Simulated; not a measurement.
Reaction (ligand exchange at a Ti–O bond): `CC[O][Ti]([F])([F])[F]` + H₂S → `[F][Ti]([F])([F])[SH]` + `CCO`

Gas-phase electronic energies from the program, PBE0-D4/def2-TZVP geometries. CCSD(T)/CBS adds triple-zeta CCSD(T) − MP2 to the extrapolated MP2 energy (def2 sets, frozen cores). This one scheme is used for every species. DFT in def2-TZVPP. B3LYP here is the variant with VWN-RPA as its local correlation; programs differ in this. For Ti outer-core shells are correlated without core-valence functions, which leaves a few kJ/mol of doubt a bond. Scalar relativity is left out up to krypton. Each species was taken in one conformer, which may not be the lowest.

`CC[O][Ti]([F])([F])[F]`:

Z-matrix (Å, degrees):
```
C
C 1 1.510
H 1 1.092 2 110.8
H 1 1.091 2 110.8 3 120.6
H 1 1.092 2 109.7 3 -119.7
O 2 1.404 1 111.2 3 -60.3
H 2 1.095 1 111.1 3 59.6
H 2 1.095 1 111.1 3 179.7
Ti 6 1.734 2 171.5 1 0.0
F 9 1.758 6 109.4 2 118.4
F 9 1.757 6 109.1 2 -1.4
F 9 1.758 6 109.5 2 -121.2
```

H₂S:

```xyz
3

S    -0.046   -0.047   -0.616
H     0.714    0.692    0.205
H    -0.668   -0.646    0.411
```

`[F][Ti]([F])([F])[SH]`:

```xyz
6

F     1.841    0.327    0.117
Ti    0.134    0.477   -0.209
F    -0.460    2.074    0.133
F    -0.133    0.021   -1.872
S    -1.027   -0.918    1.159
H    -0.356   -1.981    0.672
```

`CCO`:

```xyz
9

C    -0.505    0.182    0.739
C     0.393    0.271   -0.476
O     0.981   -0.967   -0.817
H    -0.901    1.166    1.002
H     0.046   -0.211    1.596
H    -1.358   -0.478    0.550
H     1.230    0.947   -0.279
H    -0.163    0.687   -1.328
H     0.276   -1.597   -0.988
```

```
                 species  B3LYP-D4 energy (Eh)
`CC[O][Ti]([F])([F])[F]`           -1303.96949
                     H₂S            -399.42766
 `[F][Ti]([F])([F])[SH]`           -1548.25364
                   `CCO`            -155.11881
```

Problem. Work out ΔE.

Solution. ΔE = (-1548.25364) + (-155.11881) − (-1303.96949) − (-399.42766) = 0.02470 Eh = +0.67 eV. CCSD(T)/CBS gives +0.66 eV.

Largest T1 diagnostic among the species: 0.025, so the coupled-cluster value is less sure than usual.

From BLYP to BHLYP (50 % exact exchange), in def2-TZVPP and without D4, ΔE moves by +0.06 eV. In def2-TZVPP, CCSD(T) changes the Hartree–Fock value by −0.08 eV (the triples alone add −0.04 eV) and MP2 changes it by −0.09 eV. At CCSD(T), def2-SVP lies +0.29 eV from the extrapolated value and def2-TZVPP +0.03 eV.

Wall times of runs on species here (3 to 12 atoms): CCSD(T)/def2-SVP single point (4 runs), 0.15 to 14 s each on 2 to 4 threads, plus one NVIDIA H100 GPU for one of the runs; B3LYP-D4/def2-TZVPP single point (4 runs), 0.25 to 17 s each on 2 to 4 threads, plus one NVIDIA H100 GPU for one of the runs; CCSD(T)/def2-TZVPP single point (4 runs), 0.3 s to 3.5 min each on 2 to 4 threads, plus one NVIDIA H100 GPU for one of the runs; PBE0-D4/def2-TZVP vibrational analysis (4 runs), 2.9 s to 2.6 min each on 2 to 4 threads, plus one NVIDIA H100 GPU for one of the runs. They ran on AMD EPYC 7R13 or Intel Xeon at 2.5 GHz (where recorded). Some hosts and some GPUs were shared with other jobs. The program was a development build.
